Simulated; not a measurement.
A set of 12 reactions (hydrogenolysis), with CCSD(T)/CBS values in kJ/mol:

```json
{"reaction": "`CO[Si](C)(N)F` + H₂ → `CO[SiH](N)F` + CH₄", "ΔE": "-15.3"}
{"reaction": "`[CH3][Zn][Se]C(F)(F)F` + H₂ → `FC(F)(F)[SeH]` + `[CH3][ZnH]`", "ΔE": "111.6"}
{"reaction": "`C#COCF` + H₂ → `CF` + `C#CO`", "ΔE": "-76.4"}
{"reaction": "`[Li][I]` + H₂ → `[LiH]` + HI", "ΔE": "254.6"}
{"reaction": "`[MgH][Cl]` + H₂ → `[MgH2]` + HCl", "ΔE": "189.5"}
{"reaction": "`F[C@@H]1[O][Ge@H]1[SiH3]` + H₂ → `[SiH3][GeH]1[CH2][O]1` + H–F", "ΔE": "-79.6"}
{"reaction": "`CC[SiH](N)[SiH3]` + H₂ → `N[SiH2][SiH3]` + `CC`", "ΔE": "-24.2"}
{"reaction": "`[OH][SnH]([Cl])[Br]` + H₂ → `[OH][SnH2][Cl]` + HBr", "ΔE": "91.5"}
{"reaction": "`[I][SnH2][I]` + H₂ → `[SnH3][I]` + HI", "ΔE": "100.8"}
{"reaction": "`[SiH3][SnH]([Cl])[Cl]` + H₂ → `[SiH3][SnH2][Cl]` + HCl", "ΔE": "79.3"}
{"reaction": "`CCCCCCCCCC#N` + H₂ → `CCCC#N` + `CCCCCC`", "ΔE": "-72.7"}
{"reaction": "`[F][AlH][NH][SiH3]` + H₂ → `[F][AlH2]` + `N[SiH3]`", "ΔE": "92.5"}
```

Computed with an electronic-structure code on PBE0-D4/def2-TZVP structures; ΔE is electronic, products minus reactants. CBS: MP2 limit from def2 TZ/QZ plus the TZ coupled-cluster correction, frozen cores. This one scheme is used for every species. DFT in def2-TZVPP. B3LYP here is the variant with VWN-RPA as its local correlation; programs differ in this. def2 core potentials past Kr. For Br, Ge, I, Li, Mg, Se, Sn outer-core shells are correlated without core-valence functions, which leaves a few kJ/mol of doubt a bond. Scalar relativity is left out up to krypton. One conformer a species, not always the lowest.

(1) Give the mean, mean absolute and largest difference (level minus CCSD(T)/CBS, kJ/mol) for: PBE-D4, r2SCAN-D4, PBE0-D4, B3LYP-D4, ωB97M-V, PBE, r2SCAN, B3LYP, HF/def2-TZVPP, MP2/def2-TZVPP, HF/def2-QZVPP, MP2/def2-QZVPP, HF/CBS(def2), CCSD/CBS(def2). (Best estimate.)

The largest T1 diagnostic in the set is 0.016, for `F[C@@H]1[O][Ge@H]1[SiH3]` (customary mark 0.02).

CCSD(T)/CBS is a level of theory with its own doubt, and the functionals carry their triple-zeta basis error, so these figures describe this set and don't rank the functionals.

Results:

(1) Computed: 
```tsv
level	mean	mean absolute	largest
PBE-D4	-1.6	7.6	25.0
r2SCAN-D4	2.0	5.2	24.5
PBE0-D4	-3.5	5.8	12.6
B3LYP-D4	-2.6	6.3	18.5
ωB97M-V	-3.4	6.4	14.5
PBE	-6.9	11.3	24.2
r2SCAN	0.4	5.7	24.3
B3LYP	-11.0	13.9	-28.8
HF/def2-TZVPP	-16.4	16.8	-42.0
MP2/def2-TZVPP	1.5	3.0	5.6
HF/def2-QZVPP	-16.0	16.4	-42.0
MP2/def2-QZVPP	5.1	5.9	10.8
HF/CBS(def2)	-15.9	16.3	-42.1
CCSD/CBS(def2)	-3.8	3.8	-7.2
```

Wall-clock times of runs on species here (2 to 30 atoms): PBE0-D4/def2-TZVPP single point (35 runs), 0.05 to 19 s each on 2 to 4 threads, plus one NVIDIA H100 GPU for 4 of the runs; r2SCAN-D4/def2-TZVPP single point (35 runs), 0.2 to 21 s each on 2 to 4 threads, plus one NVIDIA H100 GPU for 4 of the runs; CCSD(T)/def2-TZVPP single point (33 runs), 0.1 s to 11 min each on 2 to 4 threads, plus one NVIDIA H100 GPU for 5 of the runs; PBE0-D4/def2-TZVP vibrational analysis (29 runs), 0.15 s to 3.2 min each on 2 to 4 threads, plus one NVIDIA H100 GPU for 2 of the runs. They ran on various AMD EPYC and Arm Neoverse processors (where recorded). Some hosts and some GPUs were shared with other jobs. The program was a development build.
